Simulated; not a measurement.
W(CMe)(NH2)3 (C₂H₉N₃W). Charge 0, multiplicity 1. Geometry r2SCAN-D4/def2-SVP; atoms count from 1.

Cartesian coordinates in Å:
```
W -0.551 -0.150 -0.463
C 0.767 0.209 0.644
C 1.872 0.510 1.572
H 1.563 1.231 2.348
H 2.225 -0.400 2.089
H 2.737 0.946 1.042
N 0.292 -1.380 -1.753
H -0.226 -1.776 -2.539
H 1.248 -1.721 -1.773
N -1.015 1.629 -1.172
H -1.763 1.761 -1.855
H -0.598 2.529 -0.954
N -1.900 -0.964 0.722
H -2.802 -1.290 0.371
H -1.847 -1.134 1.722
```

In the def2 sets W takes a core potential; there is no spin–orbit coupling. The restricted singlet is unstable towards broken spin symmetry in Hartree–Fock (as tested in another run); at PBE0-D4/def2-TZVP this wasn't settled.

Q: Estimate the Mulliken populations from the PBE0/def2-TZVP orbitals of the program.

A: 
| atom | charge (e) | d electrons |
| --- | --- | --- |
| W1 | 0.95 | 3.91 |
| C2 | -0.18 | – |
| C3 | -0.35 | – |
| H4 | 0.14 | – |
| H5 | 0.14 | – |
| H6 | 0.14 | – |
| N7 | -0.76 | – |
| H8 | 0.22 | – |
| H9 | 0.26 | – |
| N10 | -0.76 | – |
| H11 | 0.22 | – |
| H12 | 0.26 | – |
| N13 | -0.76 | – |
| H14 | 0.22 | – |
| H15 | 0.26 | – |
Mulliken values depend strongly on the basis.

Q: And the Mayer bond orders between heavy atoms (over 0.3)?

A: W1–C2 2.71 (1.76 Å); W1–N7 1.13 (1.97 Å); W1–N10 1.13 (1.97 Å); W1–N13 1.13 (1.97 Å); C2–C3 0.94 (1.47 Å).
